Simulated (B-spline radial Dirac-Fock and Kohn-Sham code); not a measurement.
# What relativity does to the binding energies of Cm⁵⁸⁺

System: curium as Cm⁵⁸⁺, configuration [Kr] 4d2.

Both columns are ΔSCF binding energies of the configuration average from a radial B-spline solver: non-relativistic Hartree-Fock with a point nucleus, and Dirac-Fock with a finite nucleus and the Coulomb interaction alone, averaged over the two j levels with weights 2j+1.

| shell | Hartree-Fock (eV) | Dirac-Fock (eV) | shift (eV) | shift (%) |
| --- | --- | --- | --- | --- |
| 1s | 113674.3 | 132441.3 | +18767.03 | +16.51 |
| 2s | 22730.7 | 27992.3 | +5261.55 | +23.15 |
| 2p | 22106.5 | 23955.7 | +1849.21 | +8.37 |
| 3s | 8141.3 | 9578.1 | +1436.81 | +17.65 |
| 3p | 7845.4 | 8424.1 | +578.75 | +7.38 |
| 3d | 7306.8 | 7314.8 | +8.00 | +0.11 |
| 4s | 3985.3 | 4495.1 | +509.74 | +12.79 |
| 4p | 3838.1 | 4056.0 | +217.97 | +5.68 |
| 4d | 3608.4 | 3634.1 | +25.70 | +0.71 |

Relativity binds 1s, 2s, 2p, 3s, 3p, 3d, 4s, 4p, 4d more strongly, among those listed most of all 2s in relative terms.

Values without a named source are computed, but for edge energies of neutral atoms, which are taken from tables.
